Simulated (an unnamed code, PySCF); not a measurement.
Gas-phase reaction 4 R1 + R2 → 3 P1 + P2 + P3, each structure at its B3LYP-D3(BJ)/def2-TZVP stationary point, reached from a drawn start (curvature not checked).
P1: CH4 (SMILES C), charge 0, multiplicity 1.
R1: H2 (SMILES [H][H]), charge 0, multiplicity 1.
P2: HF (SMILES F), charge 0, multiplicity 1.
P3, SiH4 (SMILES [SiH4]) (charge 0, multiplicity 1):
```
atom    x (Å)    y (Å)    z (Å)
----  -------  -------  -------
Si     0.0000   0.0000   0.0000
H      0.8547   0.8547   0.8547
H     -0.8547  -0.8547   0.8547
H     -0.8547   0.8547  -0.8547
H      0.8547  -0.8547  -0.8547
```
R2: C3H9FSi (SMILES C[Si](C)(C)F), charge 0, multiplicity 1.

P less R. No zero-point or thermal terms.

Correlated levels freeze the cores. CBS: X⁻³ extrapolation of the correlation energy, Hartree–Fock from the larger set.

The values were computed with the unnamed code (Gaussian orbitals); PySCF for the D3/D4 terms. All values are computed, each at the level named.

PBE/def2-TZVPP gives 38.1 kJ/mol for the reaction energy.

Task: Where do these levels fall relative to PBE: PBE-D3(BJ)/def2-TZVPP, r2SCAN/def2-TZVPP, B3LYP/def2-TZVPP, wB97M-V/def2-TZVPP, B2PLYP/def2-TZVPP, MP2/CBS(cc-pV(T+d)Z, cc-pV(Q+d)Z), MP2/CBS(cc-pV(T+d)Z, cc-pV(Q+d)Z) + ΔCCSD(T)/cc-pV(T+d)Z.

Result, as each level's reaction energy less PBE's: PBE-D3(BJ)/def2-TZVPP 14.0; r2SCAN/def2-TZVPP 24.2; B3LYP/def2-TZVPP -16.1; wB97M-V/def2-TZVPP 20.3; B2PLYP/def2-TZVPP -0.8; MP2/CBS(cc-pV(T+d)Z, cc-pV(Q+d)Z) 36.5; MP2/CBS(cc-pV(T+d)Z, cc-pV(Q+d)Z) + ΔCCSD(T)/cc-pV(T+d)Z 17.4 kJ/mol. 5 of 7 lie above PBE; the widest gap is to MP2/CBS(cc-pV(T+d)Z, cc-pV(Q+d)Z).

The unnamed code is a quantum-chemistry and plane-wave program.
